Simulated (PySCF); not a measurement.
**Deuteron quadrupole couplings in `O[B](O)[GeH2][C](F)(F)F`**

CH4BF3GeO2.
Z-matrix (Å and degrees, PBE0-D3(BJ)/def2-SVP geometry), rows numbered from 1:
```
O 
B   1  1.3544
O   2  1.3502  1  120.25
Ge  2  2.0781  1  120.77  3   179.33
C   4  2.0069  2  103.63  1    24.32
F   5  1.3321  4  115.47  2  -162.85
F   5  1.3390  4  111.91  2    73.69
F   5  1.3673  4  109.08  2   -43.22
H   1  0.9652  2  113.87  3   178.99
H   3  0.9670  2  111.65  1     0.15
H   4  1.5346  2  117.14  1   141.28
H   4  1.5386  2  114.24  1   -89.09
```

Level: PBE0/pcSseg-1 (PySCF, non-relativistic); Q(2H) = 0.00286 b; rigid geometry, the same for H and D, with no vibrational averaging.

Question: Rank these positions by the coupling χzz of a deuteron there, largest first.
A. H9 (hydroxyl hydrogen)
B. H10 (hydroxyl hydrogen)
C. H12 (Ge–H hydrogen)

Answer: B (305 kHz), A (297 kHz), C (90 kHz).

Q: Give the electric field gradient Vzz (the principal value of largest size), its asymmetry and the 2H coupling at each hydrogen.

A: 
```tsv
atom	bonded to	bond length (Å)	Vzz (au)	η	χzz (kHz)
H9	O1	0.965	0.4417	0.07	297
H10	O3	0.967	0.4546	0.06	305
H11	Ge4	1.535	0.1348	0.04	91
H12	Ge4	1.539	0.1332	0.03	90
```

Q: Average by the element that carries the hydrogen.

A: on O: 301 kHz over 2 positions, mean bond length 0.966 Å; on Ge: 90 kHz over 2 positions, mean bond length 1.537 Å.

Geometry: PBE0-D3(BJ)/def2-SVP, one conformer, isolated molecule. The calculation is non-relativistic, for germanium too. The basis is small and wasn't made for field gradients, so the couplings can be 20 % off.

These values come from a run that also computed NMR shieldings. Hardware: an Intel Xeon at 2.50 GHz with one thread, on a shared host. Cost: 80 s wall, 65 s CPU, 0.93 GiB resident at most.
